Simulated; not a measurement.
Ionisation ladder of radium, from Ra22+ to Ra43+. Each ion is in the ground configuration listed by NIST, and IE = E(next ion) - E(this ion). Calculated with a radial shooting solver on a logarithmic mesh with Libxc functionals: Dirac Kohn-Sham, BLYP, spin-unpolarised, spherical densities, finite nucleus; open shells fill j = l - 1/2 first; Fermi nuclear charge, rms radius 5.7211 fm.

species,configuration,"IE, Delta-SCF (eV)",<r> HOMO (bohr),"IE, NIST (eV)",kind,error (eV)
Ra22+,[Kr] 4d10 4f14 5s2 5p4,611.01,0.764,630,theory,-19.0
Ra23+,[Kr] 4d10 4f14 5s2 5p3,640.92,0.758,660,theory,-19.1
Ra24+,[Kr] 4d10 4f14 5s2 5p2,724.09,0.698,740,theory,-15.9
Ra25+,[Kr] 4d10 4f14 5s2 5p1,756.82,0.692,770,theory,-13.2
Ra26+,[Kr] 4d10 4f14 5s2,848.88,0.670,860,theory,-11.1
Ra27+,[Kr] 4d10 4f14 5s1,882.97,0.666,900,theory,-17.0
Ra28+,[Kr] 4d10 4f14,1022.3,0.371,970,theory,+52.3
Ra29+,[Kr] 4d10 4f13,1080.0,0.367,1040,theory,+40.0
Ra30+,[Kr] 4d10 4f12,1138.9,0.362,1110,theory,+28.9
Ra31+,[Kr] 4d10 4f11,1198.8,0.358,1180,theory,+18.8
Ra32+,[Kr] 4d10 4f10,1259.9,0.354,1250,theory,+9.9
Ra33+,[Kr] 4d10 4f9,1322.1,0.350,1320,theory,+2.1
Ra34+,[Kr] 4d10 4f8,1385.3,0.346,1390,theory,-4.7
Ra35+,[Kr] 4d10 4f7,1449.7,0.342,1460,theory,-10.3
Ra36+,[Kr] 4d10 4f6,1526.4,0.335,1530,theory,-3.6
Ra37+,[Kr] 4d10 4f5,1593.5,0.331,1610,theory,-16.5
Ra38+,[Kr] 4d10 4f4,1661.5,0.328,1680,theory,-18.5
Ra39+,[Kr] 4d10 4f3,1730.6,0.324,1750,theory,-19.4
Ra40+,[Kr] 4d10 4f2,1800.8,0.321,1820,theory,-19.2
Ra41+,[Kr] 4d10 4f1,1871.9,0.318,1880,theory,-8.1
Ra42+,[Kr] 4d10,2208.5,0.343,2208,theory,+0.5
Ra43+,[Kr] 4d9,2275.1,0.341,2271,theory,+4.1

Reference values: NIST Atomic Spectra Database (exp. = measured, semi-emp. = semi-empirical, theory = theoretical value adopted there). The ionisation energy per charge of the ion left behind rises most, in proportion, at Ra42+ ([Kr] 4d10), from 44.569 to 51.361 eV. Spin polarisation and multiplet splitting are left out, so open shells lie too high by an amount that depends on their filling.

Beside tabulated values, note that spin-unpolarised runs miss the spin-polarisation part of the exchange energy of open shells.

Timing: 23 timed runs behind this took 0.08 to 0.12 s of wall time each (median 0.1 s), on one thread (processor not recorded).
